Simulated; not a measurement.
Basis sets compared for Ru(1,2-C5H3Me2)2 (C14H18Ru). Total charge 0; singlet. Geometry r2SCAN-D4/def2-SVP. The program on 2 threads of AMD EPYC 7R13 on a shared host and a share (18 GiB) of an NVIDIA H100 80GB HBM3; times are rough, and most runs start from earlier orbitals.

```xyz
33

C     0.783   -2.871    1.427
C     1.245   -1.562    0.871
C     1.432   -0.335    1.611
C     1.198   -0.139    3.075
C     1.955    0.648    0.699
C     2.093    0.044   -0.594
C     1.657   -1.318   -0.487
C    -1.202    0.129   -3.071
C    -1.433    0.333   -1.608
C    -1.244    1.564   -0.874
C    -0.781    2.869   -1.438
C    -1.654    1.327    0.486
C    -2.092   -0.033    0.601
C    -1.957   -0.645   -0.690
Ru    0.000    0.002    0.001
H     1.623   -3.441    1.863
H     0.330   -3.493    0.640
H     0.031   -2.731    2.218
H     2.078   -0.450    3.667
H     0.336   -0.725    3.429
H     0.999    0.920    3.302
H     2.210    1.677    0.958
H     2.471    0.530   -1.495
H     1.643   -2.054   -1.293
H    -2.082    0.437   -3.663
H    -1.004   -0.931   -3.292
H    -0.340    0.712   -3.429
H    -1.621    3.438   -1.875
H    -0.031    2.724   -2.230
H    -0.325    3.494   -0.655
H    -1.639    2.068    1.287
H    -2.468   -0.514    1.504
H    -2.213   -1.675   -0.943
```

In the def2 sets Ru takes a core potential; there is no spin–orbit coupling. Single mean-field runs in def2-TZVP are fitted with def2-universal-jkfit.

Binding counts from free atoms (C triplet, Ru quintet, H doublet) in the same basis, without a counterpoise term.

```
           level  functions  energy (Eh)  HOMO (eV)  LUMO (eV)  binding per atom (eV)  wall time
 PBE-D4/def2-SVP        317    -638.2626      -4.38      -0.35                   4.93      2.9 s
PBE0-D4/def2-SVP        317    -638.2939      -5.66       0.76                   4.84      2.9 s
```

Question: Estimate the rows for PBE-D4/def2-TZVP (with forces), PBE0-D4/def2-TZVP.

Answer: 
```tsv
level	functions	energy (Eh)	HOMO (eV)	LUMO (eV)	binding per atom (eV)	wall time
PBE-D4/def2-TZVP (with forces)	582	-638.8636	-4.45	-0.46	4.87	4.3 s
PBE0-D4/def2-TZVP	582	-638.8858	-5.72	0.66	4.78	3.8 s
```
